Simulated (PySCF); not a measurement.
One of the candidates below gave these computed data.

All candidates are C7H10N2.

- 1H NMR: chemical shifts (computed TMS as zero) by class: 7.28 (1 H), 6.95 (1 H), 5.76 (1 H), 5.55 (1 H), 3.97 (3 H), 2.35 (3 H) ppm [GIAO PBE0/pcSseg-1]
- Dipole: 1.95 D [PBE0/pcSseg-1]
- Rotational structure: rotational constants A, B, C: 2.231, 1.750, 0.993 GHz [GFN2-xTB]
- 13C NMR: chemical shifts (computed TMS as zero) by class: 142.8 (1 C), 139.9 (1 C), 131.7 (1 C), 122.7 (1 C), 119.3 (1 C), 38.2 (1 C), 14.7 (1 C) ppm [GIAO PBE0/pcSseg-1]
- NMR, other nuclei: isotropic shieldings of nuclei other than C and H, by class: -83 (1 N), 44 (1 N) ppm [GIAO PBE0/pcSseg-1]

Electronic properties: PySCF, gas phase, density fitting. Levels stand in brackets. The structure is a single GFN2-xTB conformer in the gas phase; no vibrational or solvent corrections. NMR classes are plain means over equivalent atoms (diastereotopic ones count apart unless rotation or inversion swaps them), as if these changed places fast.

Question: Which candidate is it?
A. `CCc1cc(C)cnn1`
B. `Cc1ccccc1NN`
C. `C=Cc1c(C)cnn1C`
D. `Cc1ccnn1C1CC1`
E. `CC(C)(C)C(C#N)C#N`

Answer: C. It is `C=Cc1c(C)cnn1C`. Numbering: `[CH2:1]=[CH:2][c:3]1[c:4]([CH3:5])[cH:6][n:7][n:8]1[CH3:9]`. Its formula, C7H10N2, gives 4 degrees of unsaturation: 1 ring and 3 π bonds in the structure found (Kekulé form). 7 carbons fall into 7 classes; from least to most shielded: aromatic CH next to a ring nitrogen [C6] (142.8 ppm), substituted aromatic carbon [C3] (139.9 ppm), alkene CH carbon [C2] (131.7 ppm), substituted aromatic carbon [C4] (122.7 ppm), terminal =CH2 carbon [C1] (119.3 ppm), N-methyl carbon [C9] (38.2 ppm), benzylic-type carbon [C5] (14.7 ppm). Hydrogen classes from least to most shielded: 1 H on an aromatic CH next to a ring nitrogen, C6 (7.28 ppm), 1 H on an alkene CH carbon, C2 (6.95 ppm), 1 H on a terminal =CH2 carbon, C1 (5.76 ppm), 1 H on a terminal =CH2 carbon, C1 (5.55 ppm), 3 H on an N-methyl carbon, C9 (3.97 ppm, a mean of values up to 0.6 ppm apart in this geometry), 3 H on a benzylic-type carbon, C5 (2.35 ppm). The other shieldings belong to: -83 ppm, pyridine-type nitrogen [N7]; 44 ppm, pyrrole-type nitrogen [N8]. By its constants the optimised geometry is an asymmetric top.

The others, at the same levels:
- `CC(C)(C)C(C#N)C#N` fails: it has 4 carbon classes against 7; its computed 13C shifts are 118.8 (2 C), 38.8 (1 C), 33.3 (1 C), 28.6 (3 C) ppm, 1H shifts are 3.01 (1 H), 1.32 (9 H) ppm and rotational constant A is 1.875 GHz (against 2.231 GHz).
- `Cc1ccnn1C1CC1` fails: it has 6 carbon classes against 7; its computed 13C shifts are 141.5 (1 C), 140.9 (1 C), 111.0 (1 C), 31.0 (1 C), 13.0 (1 C), 9.1 (2 C) ppm, 1H shifts are 7.35 (1 H), 6.08 (1 H), 3.25 (1 H), 2.47 (3 H), 1.53 (2 H), 0.82 (2 H) ppm and rotational constant A is 2.953 GHz (against 2.231 GHz).
- `Cc1ccccc1NN` fails: its computed 13C shifts are 150.9 (1 C), 136.1 (1 C), 133.4 (1 C), 120.9 (1 C), 120.0 (1 C), 107.8 (1 C), 19.2 (1 C) ppm, 1H shifts are 7.42 (1 H), 7.32 (1 H), 6.83 (1 H), 6.47 (1 H), 4.76 (1 H), 3.06 (2 H), 2.13 (3 H) ppm and rotational constant A is 2.490 GHz (against 2.231 GHz).
- `CCc1cc(C)cnn1` fails: its computed 13C shifts are 169.5 (1 C), 155.0 (1 C), 141.2 (1 C), 129.5 (1 C), 35.4 (1 C), 21.1 (1 C), 20.1 (1 C) ppm, 1H shifts are 9.34 (1 H), 7.17 (1 H), 3.11 (2 H), 2.41 (3 H), 1.32 (3 H) ppm and rotational constant A is 3.053 GHz (against 2.231 GHz).

Each candidate is one conformer, not necessarily the lowest. Dipoles, sizes and rotational constants follow the conformer. The torsions of the flexible species, by atom-mapped SMILES:
- `[CH2:1]=[CH:2][c:3]1[c:4]([CH3:5])[cH:6][n:7][n:8]1[CH3:9]`: C1–C2–C3–C4 -4°
- `[CH3:1][C:2]([CH3:3])([CH3:4])[CH:5]([C:6]#[N:7])[C:8]#[N:9]`: C1–C2–C5–C6 60°
- `[CH3:1][c:2]1[cH:3][cH:4][n:5][n:6]1[CH:7]1[CH2:8][CH2:9]1`: N5–N6–C7–C8 53°
- `[CH3:1][c:2]1[cH:3][cH:4][cH:5][cH:6][c:7]1[NH:8][NH2:9]`: C6–C7–N8–N9 0°, H–N9–N8–C7 60°, H–N9–N8–C7 -60°
- `[CH3:1][CH2:2][c:3]1[cH:4][c:5]([CH3:6])[cH:7][n:8][n:9]1`: C1–C2–C3–C4 81°

Cost: 5 timed runs behind this (PBE0/pcSseg-1 NMR shielding; inputs of 19 atoms) needed 30 s to 1.8 min of wall time each (median 41 s), on one thread of AMD EPYC 9R14 or Intel Xeon Platinum 8488C (where recorded). Some hosts were shared, so the times are rough.
